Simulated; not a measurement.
Program: an electronic-structure code.

input.yaml

```yaml
crystal:
  periodic: [false, false, false]
  atoms:
    - { symbol: Al, position_ang: [0.109401, -0.727632, 0.130235] }
    - { symbol: "N", position_ang: [-0.019419, -0.112424, 1.788619] }
    - { symbol: H, position_ang: [-0.86554, 0.007335, 2.310489] }
    - { symbol: H, position_ang: [0.772671, 0.091185, 2.367992] }
    - { symbol: O, position_ang: [1.669764, -0.916735, -0.539954] }
    - { symbol: H, position_ang: [1.842809, -1.217432, -1.416376] }
    - { symbol: O, position_ang: [-1.250848, -1.123098, -0.82945] }
    - { symbol: H, position_ang: [-2.159859, -1.065816, -0.590288] }
    - { symbol: H, position_ang: [-0.416914, 3.564822, 1.655762] }
    - { symbol: H, position_ang: [-0.307065, 2.824395, 1.642972] }
basis:
  gaussian: { orbitals: cc-pVDZ }
hamiltonian:
  xc: hf
neb:
  order_check: false
  images: 7
  f_tol: 0.2
  max_iterations: 8
  final_atoms:
    - { symbol: Al, position_ang: [-0.11449015, 0.35147128, -0.04040107] }
    - { symbol: "N", position_ang: [-0.03439542, 0.40258952, 2.0244772] }
    - { symbol: H, position_ang: [-0.86311615, -0.06537758, 2.36174982] }
    - { symbol: H, position_ang: [0.76981525, -0.12233898, 2.33467315] }
    - { symbol: O, position_ang: [1.34041567, -0.56957851, -0.32769434] }
    - { symbol: H, position_ang: [1.99568611, -0.33921929, -0.96424576] }
    - { symbol: O, position_ang: [-1.62545349, -0.52399325, -0.03102624] }
    - { symbol: H, position_ang: [-1.98502943, -0.99785359, -0.76155621] }
    - { symbol: H, position_ang: [-0.11515926, 1.87217729, -0.52277115] }
    - { symbol: H, position_ang: [6.00672688, 7.31672311, 8.44679562] }
  initial_path: idpp
```

Command:

```bash
$ dft run input.yaml --threads 1 --pin off --max-ram 2048MiB --backend cpu --events-out ev --progress --plain --runs-dir out
```

Task: Is this a sound run?

Result: One atom of the last end point was typed 6 Å (or 6 cell lengths) along each axis away from where it belongs. The program accepted the input, but its numbers aren't properties of this system. The run ended unconverged.

```
NEB end point (image 0): max|allowed force component| = 1.373e-2 eV/Å (the criterion of neb.relax_end_points is 4.000e-2)
WARN: NEB end point (image 8): max|allowed force component| = 8.419e-1 eV/Å (the criterion of neb.relax_end_points is 4.000e-2). That is over neb.f_tol: it is no minimum, so the barrier can be far off. Relax it first
NEB iter   1: max|band force component| = 4.034e0 eV/Å  barrier→ = 12.1192 eV  barrier← = 1.1794 eV  Δτ_max = 0.2000 Å  (910 SCF iters)
NEB iter   2: max|band force component| = 3.495e0 eV/Å  barrier→ = 11.2141 eV  barrier← = 0.2742 eV  Δτ_max = 0.2000 Å  (408 SCF iters)
NEB iter   3: max|band force component| = 3.787e0 eV/Å  barrier→ = 10.9399 eV  barrier← = 0.0000 eV  Δτ_max = 0.2000 Å  (376 SCF iters)
NEB iter   4: max|band force component| = 3.954e0 eV/Å  barrier→ = 10.9399 eV  barrier← = 0.0000 eV  Δτ_max = 0.2000 Å  (373 SCF iters)
NEB iter   5: max|band force component| = 4.148e0 eV/Å  barrier→ = 10.9399 eV  barrier← = 0.0000 eV  Δτ_max = 0.2000 Å  (378 SCF iters)
NEB iter   6: max|band force component| = 3.927e0 eV/Å  barrier→ = 10.9399 eV  barrier← = 0.0000 eV  Δτ_max = 0.2000 Å  (372 SCF iters)
NEB iter   7: max|band force component| = 1.612e0 eV/Å  barrier→ = 10.9399 eV  barrier← = 0.0000 eV  Δτ_max = 0.2000 Å  (365 SCF iters)
NEB iter   8: max|band force component| = 2.460e0 eV/Å  barrier→ = 10.9399 eV  barrier← = 0.0000 eV  Δτ_max = 0.1009 Å  (355 SCF iters)
Error: NEB band did not converge after 8 iterations: max|band force component| = 2.46e0 eV/Å (threshold 2.0e-1); raise `neb.max_iterations` in a new run, which can start from the last band evaluated (`neb.initial_path`, with `crystal.atoms` and `neb.final_atoms` set to its first and last images), …
```

Cost: the run behind this (10 atoms in its input) lasted 78 s of wall time on one thread of Arm Neoverse V2, with a peak memory of 0.18 GiB. The host was shared with other jobs. The program was a development build.
